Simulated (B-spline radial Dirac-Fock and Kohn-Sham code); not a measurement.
Ionisation of each subshell: Cm⁶⁺

System: Cm⁶⁺, configuration [Rn] 5f4; nuclear rms radius 5.8153 fm (A = 247).

Input of the calculation (task.json; shells as n, l, electrons):

```json
{"items": [{
  "Z": 96,
  "q": 6,
  "cfg": [[1, 0, 2], [2, 0, 2], [2, 1, 6], [3, 0, 2], [3, 1, 6], [3, 2, 10], [4, 0, 2], [4, 1, 6], [4, 2, 10], [4, 3, 14], [5, 0, 2], [5, 1, 6], [5, 2, 10], [5, 3, 4], [6, 0, 2], [6, 1, 6]],
  "A": 247,
  "rrms": 5.8153,
  "do": ["binding"]
}]}
```

Command: `python xray_run.py task.json out`

Method: Dirac-Fock energy differences between relaxed states, corrected for Breit and QED terms. Computed with a radial atomic solver. No correlation. Energies are counted from the vacuum level.

All terms are in eV, carry their sign (relaxation lowers the binding energy) and add up to the binding energy; ⟨r⟩ is the mean radius of the orbital in the initial state.

```tsv
subshell	−ε (Koopmans)	relaxation	Breit	self-energy	vacuum polarisation	binding energy	⟨r⟩ (bohr)
K (1s)	129284.7	-106.45	-557.50	-406.75	108.30	128322.3	0.013
L1 (2s)	24810.2	-62.73	-70.73	-68.49	17.71	24626.0	0.053
L2 (2p1/2)	23937.0	-68.91	-117.15	-7.47	2.43	23745.9	0.043
L3 (2p3/2)	19193.0	-61.91	-60.34	-6.35	-0.51	19063.9	0.053
M1 (3s)	6501.6	-34.72	-14.21	-16.09	4.17	6440.8	0.138
M2 (3p1/2)	6103.9	-36.45	-23.94	-2.17	0.63	6042.0	0.129
M3 (3p3/2)	4988.0	-32.61	-11.48	-1.70	-0.16	4942.1	0.148
M4 (3d3/2)	4368.1	-36.50	-10.34	1.00	-0.18	4322.1	0.128
M5 (3d5/2)	4149.0	-35.26	-6.82	0.45	-0.17	4107.2	0.134
N1 (4s)	1808.2	-15.38	-3.31	-4.34	1.14	?	0.298
N2 (4p1/2)	1625.3	-15.60	-5.72	-0.49	0.16	1603.7	0.296
N3 (4p3/2)	1324.4	-13.62	-2.32	-0.37	-0.06	1308.1	0.332
N4 (4d3/2)	1034.3	-14.00	-1.75	0.32	-0.06	1018.8	0.328
N5 (4d5/2)	979.5	-13.43	-0.89	0.18	-0.06	965.3	0.338
N6 (4f5/2)	596.9	-14.45	-0.05	0.29	-0.05	582.7	0.324
N7 (4f7/2)	582.3	-14.15	0.34	0.23	-0.05	568.7	0.330
O1 (5s)	489.5	-5.46	-0.74	-1.10	0.29	482.5	0.616
O2 (5p1/2)	413.5	-5.22	-1.26	-0.08	0.03	406.9	0.637
O3 (5p3/2)	338.4	-4.31	-0.41	-0.06	-0.02	333.6	0.711
O4 (5d3/2)	222.9	-3.73	-0.21	0.10	-0.02	219.0	0.783
O5 (5d5/2)	211.2	-3.49	-0.03	0.07	-0.02	207.8	0.808
O6,7 (5f)	88.96	-1.96	0.14	0.06	-0.01	87.18	1.070
P1 (6s)	138.8	-0.88	-0.15	-0.25	0.07	137.6	1.301
P2 (6p1/2)	111.6	-0.80	-0.25	-0.01	0.01	110.6	1.400
P3 (6p3/2)	95.59	-0.55	-0.07	0.00	-0.01	94.96	1.569
```

Question: Which binding energy belongs in the row of N1 (4s)?

Answer: 1786.3 eV, the sum of the terms in that row (to rounding).

For the deepest level, K (1s), the Breit terms make up -0.434 % of the binding energy, QED -0.233 % and orbital relaxation -0.083 %.

Spin-orbit splittings: 2p 4682.1 eV, 3p 1099.9 eV, 3d 214.9 eV, 4p 295.6 eV, 4d 53.56 eV, 4f 13.97 eV, 5p 73.28 eV, 5d 11.24 eV.
